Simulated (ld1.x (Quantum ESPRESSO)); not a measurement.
## Tc (Z = 43) TM: all-electron and pseudo phase curves

```
Element                 : technetium (Tc)
Generator               : ld1.x (Quantum ESPRESSO) 7.5
Type                    : norm-conserving Troullier–Martins (Kleinman–Bylander form)
Functional              : PBEsol
Relativity              : scalar-relativistic
Frozen core             : [Ar] 3d10 4s2
Valence charge          : 13
Reference configuration : 4p6 4d5 5s1 5p1
Partial waves           : 4p (bound): rc 2.00 bohr; 4d (bound): rc 1.30 bohr; 5s (bound): rc 2.10 bohr
Local potential         : the s channel
Core correction         : none
```

Occupied shells without a wave of their own: 5p. They enter only through the test configuration that unscreens the potential.

The phase is arctan(r·u′/u) with u = r·R(r), unwrapped; energies in Ry, scanned from -5 to 5 Ry. A pole is an energy at which the radial function vanishes at the test radius. The pseudo phase is shifted by a multiple of π to meet the all-electron one at the reference energy, and phase errors are pseudo minus all-electron; the curves can meet again beyond the range given. Levels narrower than the energy grid can be missing from the lists of poles.

```csv
channel,radius (bohr),reference energy (Ry),"poles, all-electron","poles, pseudo",unbroken range about the reference energy with phases within 0.05 rad,phase error 1 Ry above the reference energy (rad)
s,2.30,-0.44,4.06,1.73,-4.7 to 0.1,-0.134
p,2.30,-3.44,-3.24,-3.23,-3.6 to -1.3,+0.021
d,2.30,-0.59,0.14,0.20,below 1.1,+0.025
```

The potential misses its own reference levels by up to 0.5 eV.

Phases in the s channel:

| E (Ry) | all-electron | pseudo |
| --- | --- | --- |
| -5.00 | 1.416 | 1.348 |
| -4.48 | 1.372 | 1.332 |
| -3.96 | 1.343 | 1.313 |
| -3.44 | 1.315 | 1.290 |
| -2.92 | 1.281 | 1.259 |
| -2.40 | 1.238 | 1.218 |
| -1.88 | 1.175 | 1.159 |
| -1.36 | 1.078 | 1.066 |
| -0.84 | 0.904 | 0.899 |
| -0.32 | 0.536 | 0.535 |
| 0.20 | -0.198 | -0.267 |
| 0.72 | -0.864 | -1.013 |
| 1.24 | -1.177 | -1.363 |
| 1.76 | -1.331 | -1.586 |
| 2.28 | -1.421 | -1.881 |
| 2.80 | -1.480 | -3.007 |
| 3.32 | -1.524 | -4.178 |
| 3.84 | -1.558 | -4.432 |
| 4.36 | -1.587 | -4.536 |
| 4.88 | -1.614 | -4.597 |

Timing: the run behind this took 8.2 s (wall time) on one thread (processor not recorded).
